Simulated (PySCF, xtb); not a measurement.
B(F)(OH)2(NH3) (BFH5NO2), SMILES N.OB(O)F (of its parts, which are bonded in the computed structure), neutral, multiplicity 1.

GFN2-xTB in xtb 6.7.1 at its own geometry gives an orbital gap of 9.40 eV and a dipole moment of 5.79 D.

Coordinates come from a B3LYP-D3(BJ)/def2-SVP optimisation. The structure was generated by enumeration; whether it is a known compound was not checked. The values are those of a single conformer.

**Question.** What does PySCF with PBE/def2-TZVP give? (An estimate is asked for; the answer gives what the named calculation found.)

**Answer.** gap 5.68 eV (levels -6.31 and -0.63 eV), dipole 3.89 D.
